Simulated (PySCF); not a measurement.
## A survey of ¹⁹F NMR shifts

[PySCF 2.14.0 with density-fitted response routines: NMR shieldings at PBE0/pcSseg-1/GIAO; geometry from GFN2-xTB; non-relativistic Hamiltonian; single conformer; in vacuum; fast rotation and ring inversion assumed for equivalent nuclei]

Shieldings were converted by a linear fit to measured shifts: ¹⁹F: δ = 146.13 − 0.903σ +14.6 on sp3 carbon (rms 6.0 ppm, 223 shifts, 7.0 ppm with the 5 outliers that the fit left out vs CFCl3, solution or neat liquid). A few per cent of atoms miss by over 2 rms, more outside the fitted compound classes.

Task: Give the ¹⁹F shifts of `C=C[C@@H](F)/C(=C\[SiH3])CO[SiH3]`.

Result: 
| compound | environment | δ (ppm) |
| --- | --- | --- |
| C=C[C@@H](F)/C(=C\[SiH3])CO[SiH3] | fluorine on an sp3 carbon | -183.4 |

Task: Order these by ¹⁹F shift, lowest first.
A. C=C[C@@H]1[C@@H](F)CC[Si@@H]1O[SiH3]
B. C=C[C@@H]1[C@H](F)CC[Si@@H]1O[SiH3]
C. CCO[C@@H](F)[Si@H]1CC=C[SiH2]1
D. C[SiH2]C[C@@H]1CC(=O)[SiH2][C@H]1F

Result: D (-202.7 ppm, fluorine on an sp3 carbon), B (-190.2 ppm, fluorine on an sp3 carbon), A (-174.5 ppm, fluorine on an sp3 carbon), C (-135.1 ppm, fluorine on an sp3 carbon).

Timing: 5 timed runs behind this (PBE0/pcSseg-1 NMR shielding; inputs of 23 atoms) took 2 to 2.4 min of wall time each (median 2.1 min), on one thread of Arm Neoverse N1. The hosts were shared, so the times are rough.
